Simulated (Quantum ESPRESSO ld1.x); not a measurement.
Question: Species: the protactinium ion Pa61+. Configuration: [Ar] 3d10 4s2. All-electron calculation, Dirac Kohn-Sham, LDA (Slater exchange, Hedin-Lundqvist correlation), spin-unpolarised, spherical densities, point nucleus. Program: ld1.x of Quantum ESPRESSO 7.5. Some entries of the table are withheld. Estimate them.

orbital  occ.  eigenvalue (eV)  <r> (bohr)  r(max) (bohr)
1s1/2       2          -116487     0.01387       0.008278
2s1/2       2         -24661.4     0.05735        0.04930
2p1/2       2         -23926.9         (1)        0.03527
2p3/2       4         -20283.9         (2)        0.04405
3s1/2       2              (3)      0.1468         0.1378
3p1/2       2         -8445.57      0.1377         0.1275
3p3/2       4         -7569.80      0.1545         0.1443
3d3/2       4         -7077.82      0.1328         0.1106
3d5/2       6         -6895.56      0.1378         0.1151
4s1/2       2         -4355.74      0.2892         0.2884
4p1/2       0         -4214.82         (4)         0.2822
4p3/2       0         -3905.28         (5)         0.3077
4d3/2       0              (6)      0.2916            (7)
4d5/2       0              (8)      0.2979            (9)
4f5/2       0         -3405.96      0.2670         0.2351
4f7/2       0         -3384.56      0.2698         0.2377
5s1/2       0         -2599.44      0.4807         0.5018

Answer: 
(1) 2p1/2 <r> (bohr): 0.04650
(2) 2p3/2 <r> (bohr): 0.05653
(3) 3s1/2 eigenvalue (eV): -8767.42
(4) 4p1/2 <r> (bohr): 0.2835
(5) 4p3/2 <r> (bohr): 0.3069
(6) 4d3/2 eigenvalue (eV): -3697.35
(7) 4d3/2 r(max) (bohr): 0.2886
(8) 4d5/2 eigenvalue (eV): -3631.83
(9) 4d5/2 r(max) (bohr): 0.2954

Run time: the run behind this took 0.68 s of wall time on one thread (processor not recorded).
